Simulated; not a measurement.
Mulliken charges of C₃H₅FSi, SMILES `C#CC(F)[SiH3]` from PBE/def2-TZVPP (PBE0-D4/def2-TZVP geometry).

```json
{"atom": "C1", "x (Å)": "-1.753", "y (Å)": "1.171", "z (Å)": "-1.068", "charge (e)": "0.074"}
{"atom": "C2", "x (Å)": "-0.893", "y (Å)": "0.355", "z (Å)": "-0.874", "charge (e)": "-0.285"}
{"atom": "C3", "x (Å)": "0.163", "y (Å)": "-0.585", "z (Å)": "-0.577", "charge (e)": "0.007"}
{"atom": "F4", "x (Å)": "-0.324", "y (Å)": "-1.893", "z (Å)": "-0.543", "charge (e)": "-0.188"}
{"atom": "Si5", "x (Å)": "0.968", "y (Å)": "-0.186", "z (Å)": "1.113", "charge (e)": "0.203"}
{"atom": "H6", "x (Å)": "-2.519", "y (Å)": "1.887", "z (Å)": "-1.253", "charge (e)": "0.210"}
{"atom": "H7", "x (Å)": "0.925", "y (Å)": "-0.544", "z (Å)": "-1.364", "charge (e)": "0.095"}
{"atom": "H8", "x (Å)": "-0.076", "y (Å)": "-0.234", "z (Å)": "2.163", "charge (e)": "-0.034"}
{"atom": "H9", "x (Å)": "2.026", "y (Å)": "-1.192", "z (Å)": "1.380", "charge (e)": "-0.042"}
{"atom": "H10", "x (Å)": "1.564", "y (Å)": "1.170", "z (Å)": "1.026", "charge (e)": "-0.041"}
```

Problem. By hand: the dipole of these point charges (1 e Å = 4.8032 D).

Solution. Σ q r = (-0.204, 0.654, -0.072) e Å, of length 0.689 e Å = 3.31 D.

Problem. How does the dipole of the full density compare? (Best estimate.)

Solution. The calculation gave: (0.128, 0.290, 0.000) e Å, 1.52 D; the point charges give 2.18 times that, at 41° from its direction.

Point charges leave out the atoms' own dipoles, such as those of lone pairs, and Mulliken's split depends on the basis, so the two needn't agree.

Wall-clock times of runs on this molecule (10 atoms): PBE0-D4/def2-TZVPP single point, 2.4 s; PBE0-D4/def2-TZVP relaxation, 26 s; PBE0-D4/def2-TZVP vibrational analysis, 1.9 min. They ran on 4 threads of Arm Neoverse V1. The hosts were shared, and the program was a development build.
